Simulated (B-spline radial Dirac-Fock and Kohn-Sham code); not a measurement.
**How the binding energies of Po⁴¹⁺ add up**

System: polonium as Po⁴¹⁺, [Kr] 4d7; nuclear rms radius 5.5628 fm (A = 209).

The run's input, task.json:

```json
{"items": [{
  "Z": 84,
  "q": 41,
  "cfg": [[1, 0, 2], [2, 0, 2], [2, 1, 6], [3, 0, 2], [3, 1, 6], [3, 2, 10], [4, 0, 2], [4, 1, 6], [4, 2, 7]],
  "A": 209,
  "rrms": 5.5628,
  "do": ["binding"]
}]}
```

Run with: `python xray_run.py task.json out`

Calculated with a B-spline atomic structure program, using multi-electron Dirac-Fock with separately optimised hole states, Breit and Lamb-shift corrections added in first order. No correlation. Energies are counted from the vacuum level. Not every subshell is listed.

All terms are in eV, carry their sign (relaxation lowers the binding energy) and add up to the binding energy; ⟨r⟩ is the mean radius of the orbital in the initial state.

```
subshell  −ε (Koopmans)  relaxation    Breit      QED  binding energy  ⟨r⟩ (bohr)
      1s        95566.5      -67.93  -352.19  -185.84         94960.6       0.016
      2s        18905.5      -29.66   -42.59   -29.05         18804.2       0.065
   2p1/2        18213.1      -34.72   -69.64    -1.14         18107.6       0.053
   2p3/2        15753.7      -30.31   -40.10    -3.39         15679.9       0.062
      3s         6016.1       -8.68    -8.74    -6.93          5991.8       0.167
   3p1/2         5708.2       -9.67   -14.33    -0.46          5683.7       0.157
   3p3/2         5138.0       -8.22    -7.91    -0.90          5121.0       0.173
   3d5/2         4526.3      -10.03    -4.37     0.20          4512.1       0.155
      4s         2620.2       -1.46    -2.61    -2.11          2614.0       0.344
   4p1/2         2479.7       -1.57    -4.19    -0.13          2473.9       0.341
   4p3/2         2305.8       -1.31    -2.26    -0.27          2301.9       0.365
      4d         2068.1       -1.41    -1.35     0.09          2065.4       0.362
```

For the deepest level, K (1s), the Breit terms make up -0.371 % of the binding energy, QED -0.196 % and orbital relaxation -0.072 %.

Spin-orbit splittings: 2p 2427.7 eV, 3p 562.7 eV, 4p 171.9 eV.

Going to the tabulated ground configuration of the next ion removes an electron from N4,5 (4d), computed at 2065.4 eV. NIST lists 2052 ± 4 eV as the ionisation energy of this species (theoretical), -13.39 eV from the computed value. Where a p, d or f shell is open in either ion the computed value averages over both j values and all terms, while the table refers to the lowest levels; that difference holds spin-orbit splitting (largest in heavy or highly charged ions), term energies where several electrons share open shells, and correlation, and it can reach 10 % or more.
